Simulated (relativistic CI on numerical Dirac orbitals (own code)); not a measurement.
**Radial parameters of Cm LXXVIII**

Computed by Dirac-Coulomb-Breit CI, orbitals from a KLI potential per configuration, model QED, unscaled Slater integrals (own radial code, finite nucleus).

Slater integrals F^k, G^k are unscaled and averaged over j, outside the closed core [Ne]; ζ comes from projecting the Hamiltonian with its Breit term on Σ l·s of the shell.

- 3s2 3p6 3d: ζ(3d) = 833790 cm⁻¹; <r>(3d) = 0.1204, <r^2>(3d) = 0.01674 (bohr units).
- 3s2 3p5 3d2: ζ(3p) = 6.7208e+06, F^2(3d,3d) = 850420, F^4(3d,3d) = 550140, F^2(3p,3d) = 733330, G^1(3p,3d) = 770210, G^3(3p,3d) = 515820, ζ(3d) = 829400 cm⁻¹; <r>(3p) = 0.1329, <r^2>(3p) = 0.02062, <r>(3d) = 0.1205, <r^2>(3d) = 0.01677 (bohr units).
- 3s 3p6 3d2: F^2(3d,3d) = 850220, F^4(3d,3d) = 550000, G^2(3s,3d) = 626180, ζ(3d) = 832360 cm⁻¹; <r>(3s) = 0.1312, <r^2>(3s) = 0.0198, <r>(3d) = 0.1205, <r^2>(3d) = 0.01678 (bohr units).

Q: Give the Racah parameters of the d shell in 3s2 3p5 3d2.

A: B = F²/49 − 5F⁴/441 = 11118 cm⁻¹ and C = 35F⁴/441 = 43662 cm⁻¹.

Averages of the first 10 configurations, taken without configuration mixing, which lowers the lowest level and can move excited configurations by several eV; other configurations of the list can lie among them:

```json
{"Configuration": "3s2 3p6 3d", "Parity": "even", "States": "10", "Average energy above the lowest level (eV)": "156.3"}
{"Configuration": "3s2 3p5 3d2", "Parity": "odd", "States": "270", "Average energy above the lowest level (eV)": "1108.6"}
{"Configuration": "3s 3p6 3d2", "Parity": "even", "States": "90", "Average energy above the lowest level (eV)": "2281.2"}
{"Configuration": "3s2 3p6 4s", "Parity": "even", "States": "2", "Average energy above the lowest level (eV)": "3866.5"}
{"Configuration": "3s2 3p6 4p", "Parity": "odd", "States": "6", "Average energy above the lowest level (eV)": "4321.3"}
{"Configuration": "3s2 3p6 4d", "Parity": "even", "States": "10", "Average energy above the lowest level (eV)": "4710.3"}
{"Configuration": "3s2 3p5 3d 4s", "Parity": "odd", "States": "120", "Average energy above the lowest level (eV)": "4805.0"}
{"Configuration": "3s2 3p6 4f", "Parity": "odd", "States": "14", "Average energy above the lowest level (eV)": "4916.1"}
{"Configuration": "3s2 3p5 3d 4p", "Parity": "even", "States": "360", "Average energy above the lowest level (eV)": "5260.3"}
{"Configuration": "3p6 3d3", "Parity": "even", "States": "120", "Average energy above the lowest level (eV)": "4422.5"}
```

The run behind this took 0.43 s on one thread of Arm Neoverse V2. The host was shared with other jobs, which can slow a run.
